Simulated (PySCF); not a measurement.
**Spinor energies of Ac⁵⁷⁺ (actinium, charge +57)**

Start: [Ar] 3d10 4s2 4p2; 4p1/2 filled at m_j = -1/2, +1/2. Calculated with PySCF 2.14 in an even-tempered Gaussian basis (16 s from 9.6 bohr⁻², ratio 2.8; 14 p from 12 bohr⁻², ratio 2.8; 8 d from 22 bohr⁻², ratio 2.8; 4 f from 52 bohr⁻², ratio 3): generalised Hartree-Fock with the X2C-1e Hamiltonian and a Gaussian nucleus; one run each with spin-orbit coupling (SO) switched off, then screened by Boettger's factors.

```json
{"spinor shell": "1s1/2", "electrons": "2", "ε, spin-free (eV)": "-110758.4", "ε, screened SO (eV)": "-110683.4", "weight of nominal j (screened SO)": "1.000", "rms radius, screened SO (bohr)": "0.0161"}
{"spinor shell": "2s1/2", "electrons": "2", "ε, spin-free (eV)": "-23296.0", "ε, screened SO (eV)": "-23267.9", "weight of nominal j (screened SO)": "1.000", "rms radius, screened SO (bohr)": "0.0649"}
{"spinor shell": "2p1/2", "electrons": "2", "ε, spin-free (eV)": "-20136.7", "ε, screened SO (eV)": "-22524.2", "weight of nominal j (screened SO)": "1.000", "rms radius, screened SO (bohr)": "0.0545"}
{"spinor shell": "3s1/2", "electrons": "2", "ε, spin-free (eV)": "-8185.6", "ε, screened SO (eV)": "-8172.6", "weight of nominal j (screened SO)": "1.000", "rms radius, screened SO (bohr)": "0.164"}
{"spinor shell": "3p1/2", "electrons": "2", "ε, spin-free (eV)": "-7278.8", "ε, screened SO (eV)": "-7850.1", "weight of nominal j (screened SO)": "1.000", "rms radius, screened SO (bohr)": "0.155"}
{"spinor shell": "3p3/2", "electrons": "4", "ε, spin-free (eV)": "-7278.8", "ε, screened SO (eV)": "-7055.5", "weight of nominal j (screened SO)": "1.000", "rms radius, screened SO (bohr)": "0.172"}
{"spinor shell": "3d3/2", "electrons": "4", "ε, spin-free (eV)": "-6468.2", "ε, screened SO (eV)": "-6558.8", "weight of nominal j (screened SO)": "1.000", "rms radius, screened SO (bohr)": "0.149"}
{"spinor shell": "3d5/2", "electrons": "6", "ε, spin-free (eV)": "-6468.2", "ε, screened SO (eV)": "-6393.4", "weight of nominal j (screened SO)": "1.000", "rms radius, screened SO (bohr)": "0.153"}
{"spinor shell": "4s1/2", "electrons": "2", "ε, spin-free (eV)": "-3929.5", "ε, screened SO (eV)": "-3924.9", "weight of nominal j (screened SO)": "1.000", "rms radius, screened SO (bohr)": "0.340"}
{"spinor shell": "4p1/2", "electrons": "2", "ε, spin-free (eV)": "-3620.9", "ε, screened SO (eV)": "-3799.6", "weight of nominal j (screened SO)": "1.000", "rms radius, screened SO (bohr)": "0.330"}
```

(1) Where does 2p3/2 lie, and what is the 2p spin-orbit splitting (screened SO)?

```tsv
quantity	spin-free	screened SO
E (hartree)	-23051.42708	-23128.74760
M_J	0	0
⟨J²⟩	2.000	0.000
⟨L²⟩	2.000	1.426
⟨S²⟩	2.000	1.426
```

Breit and QED terms are absent; they matter most for the inner s and p1/2 levels.

Densities and radii are taken from the X2C orbitals without a picture-change correction, which distorts them close to the nucleus.

Without spin-orbit coupling the j labels of p, d and f shells carry no meaning; the spin-free column gives the mean over the occupied spinors of each nl shell.

## Answers

(1) At -19254.0 eV, 3270.2 eV above 2p1/2.

Time and hardware: of two timed runs behind this, the shorter took 4.9 s of wall time and the longer 10 s, on one thread of Intel Xeon 6975P-C. The hosts were shared, so the times are rough. Work shared with other runs, such as the integrals, isn't counted.
